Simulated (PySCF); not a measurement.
## MP2, SCS-MP2 and SOS-MP2 from spin components

System: CHF2, charge -1, singlet, geometry from GFN2-xTB. Level: PySCF with MP2/pcseg-1. Sums are taken with unrounded values, so a last digit can differ.

PySCF was given this input:
```python
from pyscf import gto, scf, mp

mol = gto.M(
    atom='''
C    -0.12204909   -0.00422136    0.64509125
F    -0.02347795    1.13289904   -0.27210005
F     0.00314120   -1.13074558   -0.28187669
H     0.91532526    0.00594698    1.11524321
''',
    basis='pcseg-1',
    charge=-1,
    verbose=4,
)

mf = scf.RHF(mol)
mf.kernel()

pt = mp.MP2(mf)
pt.kernel()
print('E(MP2) = %.10f' % pt.e_tot)
```

It gave an SCF energy of -237.166398 Eh, a same-spin correlation energy of -0.137664 Eh and an opposite-spin one of -0.375698 Eh.

### Question
Work out the MP2, SCS-MP2 (6/5 and 1/3) and SOS-MP2 (1.3 and 0) correlation and total energies.

### Answer
MP2: -0.375698 + (-0.137664) = -0.513363 Eh, total -237.679761 Eh, as the program printed. SCS-MP2: 1.2 × (-0.375698) + (-0.137664)/3 = -0.496726 Eh, total -237.663124 Eh. SOS-MP2: 1.3 × (-0.375698) = -0.488408 Eh, total -237.654806 Eh. Opposite spins carry 73 % of the MP2 correlation; same-spin pairs are already kept apart by exchange.
